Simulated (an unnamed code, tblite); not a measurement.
Removing and adding an electron: Al(CNMe)Et3 (C₈H₁₈AlN). The state is a singlet with charge 0. Geometry: PBE0-D4/def2-SVP. The unnamed code, gas phase; energy differences of separate SCF runs; the oxidised species was run as a doublet alone; the reduced species was run as a doublet alone.

```
atom   x (Å)   y (Å)   z (Å)
 Al1  -0.769   0.239  -0.326
  C2   1.117  -0.349   0.471
  N3   2.145  -0.668   0.907
  C4   3.390  -1.054   1.437
  H5   4.065  -1.346   0.621
  H6   3.254  -1.905   2.119
  H7   3.833  -0.214   1.991
  C8  -1.890   0.058   1.314
  C9  -1.485   0.932   2.501
 H10  -1.928  -1.004   1.621
 H11  -2.930   0.298   1.019
 H12  -2.154   0.822   3.374
 H13  -0.466   0.696   2.857
 H14  -1.480   2.003   2.237
 C15  -0.983  -1.153  -1.739
 C16  -1.010  -2.601  -1.253
 H17  -0.195  -1.025  -2.505
 H18  -1.927  -0.926  -2.272
 H19  -1.163  -3.333  -2.067
 H20  -0.068  -2.885  -0.750
 H21  -1.815  -2.770  -0.518
 C22  -0.313   2.087  -0.923
 C23   0.792   2.198  -1.972
 H24  -0.064   2.709  -0.043
 H25  -1.245   2.534  -1.322
 H26   0.987   3.236  -2.295
 H27   1.754   1.800  -1.601
 H28   0.550   1.622  -2.881
```

The xTB rows come from tblite. B3LYP takes the VWN-RPA correlation. HOMO above LUMO, or a gap near zero within one spin, warns that the state may not be the lowest or that an electron is smeared out.

```json
{"level": "GFN1-xTB", "−HOMO (eV)": "10.02", "vertical IE (eV)": "12.33", "−LUMO (eV)": "7.53", "vertical EA (eV)": "4.24", "HOMO–LUMO gap (eV)": "2.49", "IE − EA (eV)": "8.09", "remarks": "–"}
{"level": "GFN2-xTB", "−HOMO (eV)": "8.83", "vertical IE (eV)": "11.20", "−LUMO (eV)": "7.33", "vertical EA (eV)": "3.75", "HOMO–LUMO gap (eV)": "1.50", "IE − EA (eV)": "7.45", "remarks": "–"}
{"level": "PBE-D4/def2-TZVP", "−HOMO (eV)": "4.96", "vertical IE (eV)": "–", "−LUMO (eV)": "1.84", "vertical EA (eV)": "-0.76", "HOMO–LUMO gap (eV)": "3.13", "IE − EA (eV)": "–", "remarks": "HOMO above zero (-1 doublet), gap within one spin near zero (-1 doublet)"}
{"level": "B3LYP-D4/def2-TZVP", "−HOMO (eV)": "5.96", "vertical IE (eV)": "7.83", "−LUMO (eV)": "1.10", "vertical EA (eV)": "-0.77", "HOMO–LUMO gap (eV)": "4.86", "IE − EA (eV)": "8.60", "remarks": "HOMO above zero (-1 doublet)"}
{"level": "PBE0-D4/def2-TZVP", "−HOMO (eV)": "6.15", "vertical IE (eV)": "7.80", "−LUMO (eV)": "0.85", "vertical EA (eV)": "-0.84", "HOMO–LUMO gap (eV)": "5.30", "IE − EA (eV)": "8.65", "remarks": "HOMO above zero (-1 doublet)"}
```

Run but left out: PBE-D4/def2-TZVP (charge +1 doublet: an occupied level 0.27 eV above an empty one).   A HOMO above zero means that the electron is unbound at that level or that self-interaction error raises the level; the energy of removing that electron tells which. Raw xTB energy differences between charge states are shifted by several eV; the methods need an empirical correction for them. Sets without diffuse functions give affinities that are too small. A negative affinity means that the extra electron isn't bound; its size then hangs on the basis.

Wall-clock times with 28 atoms in the input: PBE-D4/def2-TZVP single point in the unnamed code (2 runs), 4.9 to 49 s each on 6 threads; B3LYP-D4/def2-TZVP single point in the unnamed code (3 runs), 9 s to 3.3 min each on 6 threads; PBE0-D4/def2-TZVP single point in the unnamed code (3 runs), 9.5 s to 6.8 min each on 6 threads. They ran on Arm Neoverse V2. The hosts were shared, so the times are rough. The unnamed code was a development build.
